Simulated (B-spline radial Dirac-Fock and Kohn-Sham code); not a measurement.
## Binding energies of Ds⁸⁵⁺ at several levels of theory

System: the Ds⁸⁵⁺ ion, configuration [Ar] 3d7 (predicted ground configuration).

The density-functional columns are spherical, spin-unpolarised Dirac-Kohn-Sham results without Breit or QED terms: −ε is minus the orbital energy of the initial state and ΔSCF the difference of two total energies. The reference in the last column comes from Dirac-Fock (average of configuration) total-energy differences with a finite nucleus, the Breit interaction including its frequency dependence, and self-energy and vacuum-polarisation corrections. All numbers are from a B-spline atomic structure program, in eV; a selection of levels is shown. For the 1s level of heavy atoms much of the gap between ΔSCF and the reference is the Breit and QED part, -1408.9 eV here; for other levels the error of the functional can be larger.

```tsv
level	LDA −ε	LDA ΔSCF	Dirac-Fock
K	189287.9	190423.9	188976.4
L1	43687.0	43957.1	43889.0
L2	42797.4	43148.1	42871.2
L3	32939.1	33186.6	33126.5
M1	16256.6	16364.8	16390.4
M2	15859.0	15976.5	15944.2
M3	13317.3	13414.6	13420.1
M4,5	12462.1	12573.1	12557.7
```

Values without a named source are computed, but for edge energies of neutral atoms, which are taken from tables.
